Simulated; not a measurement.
A geometry optimisation was started from the structure below. F3H5Si3 (intended: SMILES F[SiH](F)[Si@H](F)[SiH3]), H10 moved onto Si2.

```xyz
11

F      1.9328    -0.8907     1.1504
Si     1.4018    -0.7533    -0.4441
F      0.9373    -2.2704    -1.0145
Si    -0.3443     0.6349    -0.5259
F      0.1151     2.1518     0.0493
Si    -1.9841    -0.1808     0.7502
H      2.4885    -0.2239    -1.2811
H     -0.8136     0.7545    -1.9141
H     -3.1392     0.7277     0.7038
H      0.9114     0.3529     0.3907
H     -1.5059    -0.3027     2.1353
```
Charge 0, spin multiplicity 1.

The numbers are results of PBE/def2-TZVP, restricted, not measurements.

After 44 energy evaluations the energy has fallen by 109.7 kcal/mol and it rearranges, SMILES F[SiH2][SiH2][SiH](F)F. Against the start: No longer counted as bonds: Si2–Si4 (2.23 → 3.85 Å), Si2–H10 (1.47 → 4.24 Å). Newly counted as bonds: Si2–Si6 (3.64 → 2.35 Å). The end point (C1): minimum.

Final geometry:
Bond lengths (Å): F1–Si2 1.614, Si2–F3 1.612, Si2–Si6 2.354, Si2–H7 1.492, Si4–F5 1.624, Si4–Si6 2.355, Si4–H8 1.496, Si4–H10 1.494, Si6–H9 1.498, Si6–H11 1.497; angles (°): F1–Si2–F3 107.2, F1–Si2–Si6 109.0, F1–Si2–H7 107.2, F3–Si2–Si6 110.2, F3–Si2–H7 107.2, Si6–Si2–H7 115.8, F5–Si4–Si6 109.8, F5–Si4–H8 107.7, F5–Si4–H10 108.0, Si6–Si4–H8 110.8, Si6–Si4–H10 110.9, H8–Si4–H10 109.5, Si2–Si6–Si4 109.6, Si2–Si6–H9 107.7, Si2–Si6–H11 109.1, Si4–Si6–H9 110.3, Si4–Si6–H11 110.8, H9–Si6–H11 109.3.

The intended structure (SMILES F[SiH](F)[Si@H](F)[SiH3]) lies 2.17 kcal/mol higher at this level. Bonds are judged by distance (1.2 times the sum of covalent radii, 1.32 for bridging hydrogen, 1.5 where pieces are held stiffly; atoms across a flat four-ring of two O, N, S or halogen bridges, and doubly bridged s-block atoms, are not joined).
